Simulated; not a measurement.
Reactions of C₃H₉Ga, SMILES `C[CH](C)[GaH2]`.

Program: an electronic-structure code. Geometries: PBE0-D4/def2-TZVP. ΔE: electronic, gas phase. CCSD(T)/CBS is the MP2 limit (def2-TZVPP, def2-QZVPP) plus CCSD(T) − MP2 in def2-TZVPP, frozen cores. This one scheme is used for every species. Functionals use def2-TZVPP. Elements past krypton have def2 core potentials. For Ga, Sb outer-core shells are correlated without core-valence functions, which leaves a few kJ/mol of doubt a bond. Scalar relativity is left out up to krypton. Each species was taken in one conformer, which may not be the lowest.

| reaction | CCSD(T)/CBS(def2) (kJ/mol) |
| --- | --- |
| `C[CH](C)[GaH2]` + NH₃ → `[NH2][GaH2]` + `CCC` | -82 |
| `C[CH](C)[GaH2]` + `[NH2][AlH2]` → `CC(C)[NH][AlH2]` + `[GaH3]` | ? |
| `C[CH](C)[GaH2]` + `CNC` → `C[N](C)[GaH2]` + `CCC` | -87 |
| `C[CH](C)[GaH2]` + H₂ → `CCC` + `[GaH3]` | -40 |
| `C[CH](C)[GaH2]` + `CBN` → `C[B](N)[GaH2]` + `CCC` | -5 |
| `C[CH](C)[GaH2]` + `CCN` → `CC[NH][GaH2]` + `CCC` | ? |
| `C[CH](C)[GaH2]` + `[OH][SbH2]` → `[GaH2][O][SbH2]` + `CCC` | -107 |

**Question.** Fill in the missing values. (Estimate.)

**Answer.** Computed: `C[CH](C)[GaH2]` + `[NH2][AlH2]` → `CC(C)[NH][AlH2]` + `[GaH3]`: +42.2 kJ/mol; `C[CH](C)[GaH2]` + `CCN` → `CC[NH][GaH2]` + `CCC`: -87.7 kJ/mol.

Largest T1 diagnostic: 0.016, for `[GaH2][O][SbH2]`.

Wall-clock times of runs on species here (2 to 15 atoms): PBE0-D4/def2-TZVPP single point (16 runs), 0.05 to 6 s each; PBE0-D4/def2-TZVP vibrational analysis (16 runs), 0.15 s to 5.7 min each. They ran on 2 to 4 threads of various AMD EPYC, Arm Neoverse and Intel Xeon processors (where recorded). Some hosts were shared, so the times are rough. The program was a development build.
